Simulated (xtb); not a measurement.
xtb input (GFN2-xTB):

```bash
xtb mol.xyz --gfn 2 --ohess tight --chrg -1 --uhf 1
```
mol.xyz:
```
2

Sn     0.89013642    -0.02381691    -0.03991538
O     -0.91629194    -0.02335128     0.00767492
```

Output:

```
-----------------------------------------------------------
     |                   =====================                   |
     |                           x T B                           |
     |                   =====================                   |
     |                         S. Grimme                         |
     |          Mulliken Center for Theoretical Chemistry        |
     |                    University of Bonn                     |
      -----------------------------------------------------------

   xtb is free software: you can redistribute it and/or modify it under
   the terms of the GNU Lesser General Public License as published by
   the Free Software Foundation, either version 3 of the License, or
   (at your option) any later version.

   xtb is distributed in the hope that it will be useful,
   but WITHOUT ANY WARRANTY; without even the implied warranty of
   MERCHANTABILITY or FITNESS FOR A PARTICULAR PURPOSE.  See the
   GNU Lesser General Public License for more details.

   Cite this work as:
   * C. Bannwarth, E. Caldeweyher, S. Ehlert, A. Hansen, P. Pracht,
     J. Seibert, S. Spicher, S. Grimme, WIREs Comput. Mol. Sci., 2020, 11,
     e01493. DOI: 10.1002/wcms.1493

   for GFN2-xTB:
   * C. Bannwarth, S. Ehlert and S. Grimme., J. Chem. Theory Comput., 2019,
     15, 1652-1671. DOI: 10.1021/acs.jctc.8b01176
   for GFN1-xTB:
   * S. Grimme, C. Bannwarth, P. Shushkov, J. Chem. Theory Comput., 2017,
     13, 1989-2009. DOI: 10.1021/acs.jctc.7b00118
   for GFN0-xTB:
   * P. Pracht, E. Caldeweyher, S. Ehlert, S. Grimme, ChemRxiv, 2019, preprint.
     DOI: 10.26434/chemrxiv.8326202.v1
   for GFN-FF:
   * S. Spicher and S. Grimme, Angew. Chem. Int. Ed., 2020, 59, 15665-15673.
     DOI: 10.1002/anie.202004239

   for ALPB and GBSA implicit solvation:
   * S. Ehlert, M. Stahn, S. Spicher, S. Grimme, J. Chem. Theory Comput.,
     2021, 17, 4250-4261. DOI: 10.1021/acs.jctc.1c00471

   for ddCOSMO and CPCM-X implicit solvation:
   * M. Stahn, S. Ehlert, S. Grimme, J. Phys. Chem. A,
     2023, XX, XXXX-XXXX. DOI: 10.1021/acs.jpca.3c04382

   for DFT-D4:
   * E. Caldeweyher, C. Bannwarth and S. Grimme, J. Chem. Phys., 2017,
     147, 034112. DOI: 10.1063/1.4993215
   * E. Caldeweyher, S. Ehlert, A. Hansen, H. Neugebauer, S. Spicher,
     C. Bannwarth and S. Grimme, J. Chem. Phys., 2019, 150, 154122.
     DOI: 10.1063/1.5090222
   * E. Caldeweyher, J.-M. Mewes, S. Ehlert and S. Grimme, Phys. Chem. Chem. Phys.
     2020, 22, 8499-8512. DOI: 10.1039/D0CP00502A

   for sTDA-xTB:
   * S. Grimme and C. Bannwarth, J. Chem. Phys., 2016, 145, 054103.
     DOI: 10.1063/1.4959605

   in the mass-spec context:
   * V. Asgeirsson, C. Bauer and S. Grimme, Chem. Sci., 2017, 8, 4879.
[...]
largest (>0.10) Wiberg bond orders for each atom

 ---------------------------------------------------------------------------
     #   Z sym  total        # sym  WBO       # sym  WBO       # sym  WBO
 ---------------------------------------------------------------------------
     1  50 Sn   1.734 --     2 O    1.734
     2   8 O    1.734 --     1 Sn   1.734
 ---------------------------------------------------------------------------

Topologies differ in total number of bonds
Writing topology from bond orders to xtbtopo.mol

molecular dipole:
                 x           y           z       tot (Debye)
 q only:        1.121       0.044       0.002
   full:        1.246       0.044      -0.002       3.168
molecular quadrupole (traceless):
                xx          xy          yy          xz          yz          zz
 q only:       -3.393      -0.074       1.696       0.082      -0.000       1.697
  q+dip:       -3.629      -0.082       1.814       0.085       0.000       1.815
Molecule has the following symmetry elements: (Cinf) (sigma)
It seems to be the Cinfv point group
   full:       -5.593      -0.081       2.797       0.163       0.000       2.796

           -------------------------------------------------
          |                Geometry Summary                 |
           -------------------------------------------------

      molecular mass/u    :      134.7095175
   center of mass at/Å    :        0.7243094      -0.0237780      -0.0355492
  moments of inertia/u·Å² :       -0.1320305E-13   0.5278507E+02   0.5278507E+02
rotational constants/cm⁻¹ :       -0.1276798E+16   0.3193636E+00   0.3193636E+00

           -------------------------------------------------
          |               Frequency Printout                |
           -------------------------------------------------
 vibrational frequencies (cm⁻¹)
eigval :        0.00     0.00     0.00     0.00     0.00   567.33
 reduced masses (amu)
   1:106.51   2:106.51   3:106.51   4: 28.20   5: 28.20   6: 28.20
 IR intensities (km·mol⁻¹)
   1:  7.24   2:  7.24   3:  7.24   4: 35.36   5: 35.37   6:193.95
 Raman intensities (Ä⁴*amu⁻¹)
   1:  0.00   2:  0.00   3:  0.00   4:  0.00   5:  0.00   6:  0.00
 output can be read by thermo (or use thermo option).
 writing <g98.out> molden fake output.
 recommended (thermochemical) frequency scaling factor: 1.0
           -------------------------------------------------
          |             Thermodynamic Functions             |
           -------------------------------------------------

cin symmetry found (for desy threshold:  0.10E+00) used in thermo

          ...................................................
          :                      SETUP                      :
          :.................................................:
          :  # frequencies                           1      :
          :  # imaginary freq.                       0      :
          :  linear?                              true      :
          :  only rotor calc.                    false      :
          :  symmetry                              cin      :
          :  rotational number                       1      :
          :  scaling factor                  1.0000000      :
          :  rotor cutoff                   50.0000000 cm⁻¹ :
          :  imag. cutoff                  -20.0000000 cm⁻¹ :
          :.................................................:

    mode    ω/cm⁻¹     T·S(HO)/kcal·mol⁻¹    T·S(FR)/kcal·mol⁻¹   T·S(vib)
   ------------------------------------------------------------------------
   ------------------------------------------------------------------------

   temp. (K)  partition function   enthalpy   heat capacity  entropy
                                   cal/mol     cal/K/mol   cal/K/mol   J/K/mol
 298.15  VIB   1.07                  112.241      1.102      0.509
         ROT   649.                  592.502      1.987     14.855
         INT   694.                  704.742      3.089     15.365
         TR   0.151E+28             1481.254      4.968     40.588
         TOT                        2185.9960     8.0574    55.9524   234.1048

       T/K    H(0)-H(T)+PV         H(T)/Eh          T*S/Eh         G(T)/Eh
   ------------------------------------------------------------------------
    298.15    0.348361E-02    0.477608E-02    0.265848E-01   -0.218087E-01
   ------------------------------------------------------------------------

         :::::::::::::::::::::::::::::::::::::::::::::::::::::
         ::                  THERMODYNAMIC                  ::
         :::::::::::::::::::::::::::::::::::::::::::::::::::::
         :: total free energy          -6.310908431468 Eh   ::
         ::.................................................::
         :: total energy               -6.289099726549 Eh   ::
         :: zero point energy           0.001292470227 Eh   ::
         :: G(RRHO) w/o ZPVE           -0.023101175146 Eh   ::
         :: G(RRHO) contrib.           -0.021808704919 Eh   ::
         :::::::::::::::::::::::::::::::::::::::::::::::::::::

optimized geometry written to: xtbopt.xyz

           -------------------------------------------------
Note: The following floating-point exceptions are signalling: IEEE_DENORMAL
normal termination of xtb
          | TOTAL ENERGY               -6.289099726549 Eh   |
          | TOTAL ENTHALPY             -6.284323649915 Eh   |
          | TOTAL FREE ENERGY          -6.310908431468 Eh   |
          | GRADIENT NORM               0.000276707340 Eh/α |
          | HOMO-LUMO GAP               0.000000000000 eV   |
           -------------------------------------------------

------------------------------------------------------------------------
------------------------------------------------------------------------
 total:
 SCF:
 ANC optimizer:
 analytical hessian:
```
